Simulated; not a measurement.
Tl73+, configuration [He] 2s2 2p4. Method: Dirac Kohn-Sham, PBE, spin-unpolarised, spherical densities, point nucleus; open shells are shared between the two j in proportion to 2j + 1; computed with a radial shooting solver on a logarithmic mesh with Libxc functionals.

Normalised radial functions P(r) = r R(r) (large component), r in bohr:

r            2s1/2   2p3/2    3p1/2
0.0008561   0.7517  0.0112   0.0514
0.001179    0.9437  0.0205   0.0707
0.001624    1.1707  0.0370   0.0985
0.002236    1.4281  0.0666   0.1394
0.003079    1.7003  0.1187   0.2001
0.00424     1.9541  0.2088   0.2905
0.005839    2.1292  0.3610   0.4240
0.008042    2.1305  0.6094   0.6162
0.01107     1.8304  0.9955   0.8798
0.01525     1.0972  1.5551   1.2090
0.02083    -0.0939  2.2649   1.5439
0.02869    -1.6751  3.0672   1.7673
0.03951    -3.1895  3.7073   1.6278
0.05441    -3.9724  3.8351   0.8508
0.07494    -3.5522  3.2056  -0.6041
0.1032     -2.2040  2.0008  -2.1874
0.1421     -0.8643  0.8364  -2.8608
0.1957     -0.1845  0.2012  -2.1252
0.2695     -0.0173  0.0226  -0.8606
0.3712     -0.0005  0.0009  -0.1621
0.5111     0.0000  0.0000  -0.0110

2s1/2: eigenvalue -22307 eV, 1 radial node at r = 0.0204 bohr, <r> = 0.0664 bohr, 90 % of the charge inside 0.104 bohr. 2p3/2: eigenvalue -19685.5 eV, 0 radial nodes, <r> = 0.0626 bohr, 90 % of the charge inside 0.101 bohr. 3p1/2 (empty): eigenvalue -9218.1 eV, 1 radial node at r = 0.0665 bohr, <r> = 0.147 bohr, 90 % of the charge inside 0.220 bohr.

Time and hardware: the calculation behind this took 0.04 s of wall time on one thread (processor not recorded).
